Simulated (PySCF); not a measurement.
**Löwdin shares of the frontier orbitals**

cis-Ru(CN)2(CO)4, C₆N₂O₄Ru (singlet state).
Cartesian coordinates in Å at the PBE0-D3(BJ)/def2-SVP level; atoms count from 1:
```xyz
13
C6N2O4Ru angstrom
Ru    -0.108   -0.003   -0.111
C     -0.108   -0.021    1.930
N     -0.150   -0.032    3.091
C      0.021    0.015   -2.068
O      0.124    0.027   -3.195
C      1.933    0.000   -0.063
N      3.094   -0.001   -0.074
C     -2.067   -0.007   -0.026
O     -3.196   -0.011    0.053
C      0.047    1.943    0.065
O      0.187    3.053    0.216
C      0.054   -1.952    0.035
O      0.199   -3.063    0.170
```

Computed with TDDFT CAM-B3LYP/def2-SVPD, vertical, gas phase, core orbitals frozen in the response, def2 core potentials past Kr in PySCF 2.14.0, density-fitted response routines. Spin–orbit coupling is left out.

Kohn–Sham orbitals with the atoms that hold most of them (Löwdin shares over 4%, at most four atoms; ? is withheld):

| orbital | ε (eV) | atoms |
| --- | --- | --- |
| LUMO+2 | -1.21 | C4 22%, C8 22%, O5 16%, O9 16% |
| LUMO+1 | -1.50 | C12 22%, C10 22%, O13 15%, O11 15% |
| LUMO | -1.51 | C12 24%, C10 23%, O13 16%, O11 16% |
| HOMO | -10.11 | ? |
| HOMO-1 | -10.38 | ? |
| HOMO-2 | -10.49 | N7 21%, N3 21%, Ru1 18%, C6 16% |
| HOMO-3 | -10.56 | N3 27%, N7 27%, C2 22%, C6 22% |

Problem. Give the leading atoms of the HOMO.

Solution. Ru1 (bonded to 6 C) 29%; N3 (bonded to C) 19%; N7 (bonded to C) 19%; C2 (bonded to N and Ru) 14%. By element: nitrogen 38%, ruthenium 29%, carbon 14% or more.

Problem. Which atoms hold the HOMO-1, and with what shares?

Solution. N3 (bonded to C) 22%; N7 (bonded to C) 21%; Ru1 (bonded to 6 C) 19%; C2 (bonded to N and Ru) 16%. By element: nitrogen 43%, ruthenium 19%, carbon 16% or more.

Problem. How does S1 compare with the orbital gap of 8.60 eV?

Solution. S1 is at 5.43 eV (f = 0.0079), 3.17 eV below the gap, made of HOMO→LUMO+1 (92%). Without the coupling terms of the response equations the lowest excitation would equal the gap.

For S1 the Löwdin share of ruthenium is 29% in HOMO and at most 15% in LUMO+1.

Next come S2 at 5.44 eV (f 0.0046), HOMO→LUMO (93%); S3 at 5.58 eV (f 0.0000), HOMO→LUMO+2 (84%), HOMO-8→LUMO+2 (8%); S4 at 5.68 eV (f 0.0000), HOMO-1→LUMO (87%), HOMO-7→LUMO (8%); S5 at 5.77 eV (f 0.0014), HOMO-1→LUMO+1 (67%), HOMO-2→LUMO (18%).

Time and hardware: the TDDFT CAM-B3LYP/def2-SVPD run behind this (13 atoms in its input) took 5.7 min (wall time) on one thread of Arm Neoverse N1, with a peak memory of 1.7 GiB. The host was shared, so the time is rough.
